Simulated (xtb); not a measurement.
Here is a job for xtb: a single point on the trication of HBNH2, at a geometry that isn't relaxed for this charge. The spin is set to a singlet, though a triplet may lie lower.
```
$ xtb mol.xyz --gfn 2 --chrg 3 --uhf 0 --json

# file mol.xyz
5

B      0.77274276    -0.10346792    -0.02056423
N     -0.50925005     0.06818704     0.01355216
H      1.91224049    -0.25604321    -0.05088855
H     -0.99314779     0.95635686     0.18809375
H     -1.21805614    -0.66028335    -0.12924918
```

Task: What is the computed total energy (GFN2-xTB (xtb 6.7.1))?

Result: -83.3055 eV

Task: Estimate the partial charges in atom order that GFN2-xTB returns for this input.

Result: B1 0.64, N2 0.28, H3 0.86, H4 0.61, H5 0.61

Task: What is the computed HOMO-LUMO gap (GFN2-xTB)?

Result: 0.20 eV. With levels this close, the electronic smearing leaves them fractionally occupied (1.96 and 0.04), so this isn't a clean closed-shell state.
